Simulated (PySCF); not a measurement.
## ³¹P chemical shifts

Computational details: GIAO PBE0/pcSseg-1 shieldings, GFN2-xTB geometry, in PySCF 2.14.0 with density-fitted response routines (rapidly exchanging positions averaged, no solvent, one conformer, non-relativistic Hamiltonian).

Shieldings were converted by a linear fit to measured shifts: ³¹P (scatter 18.1 ppm rms vs H3PO4, solution or neat liquid). Occasional misses reach two or three times the rms, and more in compound classes unlike the fitted ones.

(1) Give the ³¹P shifts of `CO/C=P/C(C)=O`.

(2) Order these by ³¹P shift, lowest first.
A. CO/C=P/C(C)=O
B. CNP1(=N)C=CC=C1
C. C=CPC(=O)OC
D. CC#C[P@@](C)(=O)O
E. FC(F)(F)c1ccc[pH]1
F. CC(=O)O[Si@@H](P)[SiH](C)C

Results:

(1) 
```json
{"compound": "CO/C=P/C(C)=O", "environment": "phosphorus bonded to 2 C", "δ (ppm)": "122.2"}
```

(2) F (-235.5 ppm, phosphorus bonded to Si, 2 H), E (-53.4 ppm, ring phosphorus), C (-33.0 ppm, phosphorus bonded to 2 C, H), D (9.9 ppm, phosphorus bonded to 2 C, 2 O), B (33.5 ppm, phosphorus bonded to 2 C, 2 N, in a 5-membered ring), A (122.2 ppm, phosphorus bonded to 2 C).

Run times: 7 timed runs behind this (PBE0/pcSseg-1 NMR shielding; inputs of 13 to 22 atoms) took 17 s to 2.1 min of wall time each (median 54 s), on one thread of various Arm Neoverse and Intel Xeon processors (where recorded). Some hosts were shared with other jobs, which can slow a run.
